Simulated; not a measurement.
One change: `C[N](C)[Hf]([NH2])([OH])[Cl]` becomes `C#[C][Hf]([OH])([Cl])[N](C)C`.

PBE0-D4/def2-TZVP geometries, multiplicity 1. Each molecule was computed in one conformer, which needn't be the lowest.

Elements past krypton have def2 core potentials.

| property | `C[N](C)[Hf]([NH2])([OH])[Cl]` |
| --- | --- |
| LUMO energy (PBE0/def2-TZVPP) / eV | -0.04 |
| HOMO energy (B3LYP/def2-TZVPP) / eV | -6.24 |
| LUMO energy (ωB97M-V/def2-TZVPP) / eV | 1.13 |
| HOMO energy (PBE0/def2-TZVPP) / eV | -6.45 |
| HOMO energy (PBE/def2-TZVPP) / eV | -5.19 |
| size of the dipole moment (B3LYP/def2-TZVPP) / D | 3.15 |

Give the same properties after the change, and the shifts. (Estimate.)

The calculation gave: 
```json
{"property": "LUMO energy (PBE0/def2-TZVPP) / eV", "`C#[C][Hf]([OH])([Cl])[N](C)C`": "-1.09", "shift": "-1.05"}
{"property": "HOMO energy (B3LYP/def2-TZVPP) / eV", "`C#[C][Hf]([OH])([Cl])[N](C)C`": "-6.57", "shift": "-0.33"}
{"property": "LUMO energy (ωB97M-V/def2-TZVPP) / eV", "`C#[C][Hf]([OH])([Cl])[N](C)C`": "0.91", "shift": "-0.22"}
{"property": "HOMO energy (PBE0/def2-TZVPP) / eV", "`C#[C][Hf]([OH])([Cl])[N](C)C`": "-6.78", "shift": "-0.33"}
{"property": "HOMO energy (PBE/def2-TZVPP) / eV", "`C#[C][Hf]([OH])([Cl])[N](C)C`": "-5.56", "shift": "-0.37"}
{"property": "size of the dipole moment (B3LYP/def2-TZVPP) / D", "`C#[C][Hf]([OH])([Cl])[N](C)C`": "2.62", "shift": "-0.53"}
```

With PBE0 the HOMO falls by 0.33 eV and the LUMO falls by 1.05 eV, so the gap narrows by about 0.72 eV. PBE moves the HOMO by -0.37 eV and ωB97M-V by -0.31 eV. Dipoles are sizes alone; their direction can turn.

B3LYP here is the variant with VWN-RPA as its local correlation; programs differ in this.

Positive LUMOs are unbound, so they and the gaps depend on the basis.

Wall times of runs on species here (16 atoms): PBE0-D4/def2-TZVPP single point (2 runs), 3.6 to 3.9 s each; B97M-V/def2-TZVPP single point (2 runs), 4.7 to 7.5 s each; wB97M-V/def2-TZVPP single point (2 runs), 6 to 9.1 s each; PBE0-D4/def2-TZVP relaxation (2 runs), 53 to 66 s each; PBE0-D4/def2-TZVP vibrational analysis (2 runs), 2.9 to 3.7 min each. They ran on one NVIDIA H100 GPU, with 2 threads of AMD EPYC 7R13. The hosts and some GPUs were shared, and the program was a development build.
